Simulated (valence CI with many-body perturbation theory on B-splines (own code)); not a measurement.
## Fl32+: electric-dipole lines

Level of theory: configuration interaction combined with many-body perturbation theory (CI+MBPT): four valence electrons over a frozen Dirac-Fock core [Xe] 4f14 5d10, a basis of 7 s, 7 p, 7 d, 7 f, 4 g, 2 h functions for each j, with the one-electron correlation potential Σ1 (screened to all orders), the two-electron term Σ2, the three-electron term Σ3, Breit, model QED; selected single and double excitations, second order for the rest, scaled by the run's own slope (own B-spline code, finite nucleus).

The last digits are not significant, and no measured levels were compared; by estimate large intervals hold to a few tenths of a per cent, small ones and those within an open d or f shell to about a per cent. The start configuration was taken from a lighter ion of the sequence.

Lines 101 to 150 of 546 in falling wavelength, among levels below 407890 cm⁻¹, chosen from the strongest by gf and those to the six lowest levels. Wavelengths and rates use the calculated energies. Electric multipoles are in the length gauge, E1 and E2 with the static RPA response of the core. Weak lines are less certain than strong ones. Lines between different terms over intervals too small for the method are left out, as are lines whose strength nearly cancels. Where a level lies close to another of its J and parity, the split of strength between their lines is uncertain. The highest levels of a list are the least certain.

Levels are named by their leading jj configuration (3d3/2^4 stands for four electrons in 3d with j = 3/2), which in mixed levels can hold well under half, so a name can repeat and another be missing. Letters in brackets count levels of one name in rising energy.

```tsv
λ vac (nm)	Upper	Lower	A (s⁻¹)	S (a.u.) with core polarisation	S without
107.9	(5f5/2 5f7/2^2 6s) J=5 [b]	(5f5/2^2 5f7/2^2) J=5 [d]	2.84e+04	1.94e-04	2.85e-04
106.9	(5f5/2 5f7/2^2 6s) J=3 [e]	(5f5/2^2 5f7/2^2) J=4 [h]	7.90e+04	3.34e-04	4.95e-04
106.6	(5f5/2 5f7/2^2 6s) J=3 [c]	(5f5/2^2 5f7/2^2) J=2 [e]	4.80e+04	2.01e-04	2.98e-04
106.5	(5f5/2 5f7/2^2 6s) J=1 [c]	(5f5/2^2 5f7/2^2) J=2 [e]	1.69e+05	3.02e-04	4.49e-04
105.8	(5f5/2 5f7/2^2 6s) J=6 [d]	(5f5/2^2 5f7/2^2) J=6 [e]	3.93e+04	2.98e-04	4.38e-04
105.8	(5f5/2 5f7/2^2 6s) J=5 [d]	(5f5/2^2 5f7/2^2) J=5 [e]	1.48e+04	9.52e-05	1.40e-04
105.8	(5f7/2^3 6s) J=8	(5f5/2 5f7/2^3) J=7 [b]	1.22e+04	1.22e-04	1.76e-04
105.3	(5f5/2 5f7/2^2 6s) J=6 [d]	(5f5/2 5f7/2^3) J=7 [a]	1.16e+04	8.67e-05	1.30e-04
104.2	(5f5/2 5f7/2^2 6s) J=3 [a]	(5f5/2^2 5f7/2^2) J=4 [d]	2.57e+04	1.00e-04	1.49e-04
104.2	(5f7/2^3 6s) J=5 [a]	(5f5/2 5f7/2^3) J=5 [c]	8.07e+04	4.95e-04	7.29e-04
103.3	(5f5/2 5f7/2^2 6s) J=5 [b]	(5f5/2^2 5f7/2^2) J=5 [c]	1.29e+04	7.70e-05	1.12e-04
102.6	(5f5/2 5f7/2^3) J=5 [e]	(5f5/2^2 5f7/2 6s) J=6 [c]	3.19e+04	1.87e-04	2.81e-04
102.3	(5f5/2 5f7/2^2 6s) J=2 [d]	(5f5/2^2 5f7/2^2) J=2 [e]	4.82e+04	1.27e-04	1.88e-04
102.1	(5f5/2^2 5f7/2 6s) J=4 [b]	(5f5/2^3 5f7/2) J=4 [b]	3.98e+04	1.88e-04	2.80e-04
102.0	(5f5/2 5f7/2^3) J=4 [d]	(5f5/2^2 5f7/2 6s) J=5 [b]	4.57e+04	2.15e-04	3.23e-04
101.1	(5f5/2^2 5f7/2 6s) J=5 [d]	(5f5/2^3 5f7/2) J=5 [c]	3.29e+04	1.85e-04	2.76e-04
100.8	(5f5/2 5f7/2^2 6s) J=3 [b]	(5f5/2^2 5f7/2^2) J=3 [d]	2.44e+04	8.63e-05	1.25e-04
100.2	(5f5/2 5f7/2^2 6s) J=3 [b]	(5f5/2^2 5f7/2^2) J=3 [c]	2.60e+04	9.05e-05	1.35e-04
100.0	(5f5/2 5f7/2^2 6s) J=4 [b]	(5f5/2^2 5f7/2^2) J=4 [d]	3.61e+04	1.60e-04	2.37e-04
100.0	(5f5/2 5f7/2^2 6s) J=3 [b]	(5f5/2^2 5f7/2^2) J=4 [e]	4.43e+04	1.53e-04	2.26e-04
99.89	(5f5/2 5f7/2^3) J=6 [d]	(5f5/2^2 5f7/2 6s) J=6 [c]	1.43e+04	9.13e-05	1.35e-04
99.70	(5f5/2 5f7/2^2 6s) J=3 [c]	(5f5/2^2 5f7/2^2) J=3 [e]	2.17e+04	7.43e-05	1.12e-04
99.36	(5f7/2^3 6s) J=5 [a]	(5f5/2 5f7/2^3) J=5 [b]	1.66e+04	8.85e-05	1.33e-04
99.33	(5f5/2 5f7/2^2 6s) J=6 [b]	(5f5/2^2 5f7/2^2) J=6 [c]	1.60e+04	1.00e-04	1.48e-04
99.17	(5f5/2 5f7/2^3) J=1 [c]	(5f5/2^2 5f7/2 6s) J=2 [d]	6.58e+04	9.51e-05	1.42e-04
99.10	(5f5/2 5f7/2^3) J=5 [d]	(5f5/2^2 5f7/2 6s) J=5 [b]	2.81e+04	1.48e-04	2.22e-04
98.98	(5f5/2 5f7/2^2 6s) J=5 [a]	(5f5/2^2 5f7/2^2) J=6 [b]	1.57e+04	8.26e-05	1.23e-04
98.72	(5f7/2^3 6s) J=6	(5f5/2 5f7/2^3) J=6 [c]	2.82e+04	1.74e-04	2.52e-04
98.64	(5f5/2 5f7/2^2 6s) J=4 [d]	(5f5/2^2 5f7/2^2) J=4 [f]	4.98e+04	2.12e-04	3.08e-04
98.51	(5f5/2 5f7/2^2 6s) J=4 [a]	(5f5/2^2 5f7/2^2) J=4 [c]	3.32e+04	1.41e-04	2.09e-04
96.79	(5f7/2^3 6s) J=5 [a]	(5f5/2 5f7/2^3) J=4 [b]	2.20e+04	1.08e-04	1.59e-04
96.50	(5f5/2 5f7/2^2 6s) J=9	(5f5/2^2 5f7/2^2) J=8 [c]	1.41e+05	1.19e-03	1.76e-03
96.37	(5f5/2 5f7/2^2 6s) J=5 [c]	(5f5/2^2 5f7/2^2) J=5 [c]	4.88e+04	2.37e-04	3.54e-04
96.17	(5f5/2^2 5f7/2 6s) J=4 [d]	(5f5/2^3 5f7/2) J=5 [c]	1.08e+05	4.25e-04	6.29e-04
95.93	(5f5/2 5f7/2 6s^2) J=1	(5f5/2 5f7/2^2 6s) J=2 [a]	1.33e+05	1.74e-04	2.57e-04
95.89	(5f5/2 5f7/2^2 6s) J=2 [d]	(5f5/2^2 5f7/2^2) J=3 [e]	3.99e+04	8.67e-05	1.28e-04
95.78	(5f5/2^2 5f7/2^2) J=5 [e]	(5f5/2^3 6s) J=5	2.15e+04	1.03e-04	1.52e-04
95.66	(5f5/2 5f7/2^2 6s) J=2 [b]	(5f5/2^2 5f7/2^2) J=3 [d]	7.48e+04	1.62e-04	2.41e-04
95.58	(5f5/2 5f7/2^3) J=6 [d]	(5f5/2^2 5f7/2 6s) J=7 [b]	1.57e+04	8.79e-05	1.32e-04
95.51	(5f5/2^3 6s) J=4	(5f5/2^4) J=4	1.39e+04	5.39e-05	8.07e-05
95.49	(5f7/2^4) J=5	(5f5/2^2 5f7/2 6s) J=6 [c]	4.78e+04	2.26e-04	3.38e-04
94.79	(5f5/2 5f7/2^2 6s) J=3 [e]	(5f5/2 5f7/2^3) J=4 [a]	1.12e+05	3.30e-04	4.92e-04
94.36	(5f7/2^3 6s) J=6	(5f5/2 5f7/2^3) J=6 [b]	3.45e+04	1.86e-04	2.72e-04
93.51	(5f5/2 5f7/2^2 6s) J=3 [a]	(5f5/2^2 5f7/2^2) J=3 [b]	2.82e+04	7.96e-05	1.18e-04
93.40	(5f7/2^3 6s) J=4	(5f5/2 5f7/2^3) J=5 [c]	2.02e+05	7.32e-04	1.09e-03
93.40	(5f5/2 5f7/2^2 6s) J=6 [c]	(5f5/2^2 5f7/2^2) J=5 [c]	6.06e+04	3.17e-04	4.66e-04
93.30	(5f5/2 5f7/2^2 6s) J=4 [c]	(5f5/2^2 5f7/2^2) J=5 [d]	5.31e+04	1.91e-04	2.84e-04
93.28	(5f5/2^2 5f7/2 6s) J=5 [a]	(5f5/2^3 5f7/2) J=4 [a]	1.46e+03	6.45e-06	9.25e-06
93.12	(5f5/2 5f7/2^2 6s) J=5 [b]	(5f5/2^2 5f7/2^2) J=6 [c]	5.13e+04	2.25e-04	3.33e-04
92.89	(5f5/2^2 5f7/2 6s) J=3 [c]	(5f5/2^3 5f7/2) J=4 [b]	1.65e+05	4.58e-04	6.75e-04
```

The run behind this took 2.9 min on one thread of Intel Xeon at 2.3 GHz. The host was shared with other jobs, which can slow a run.
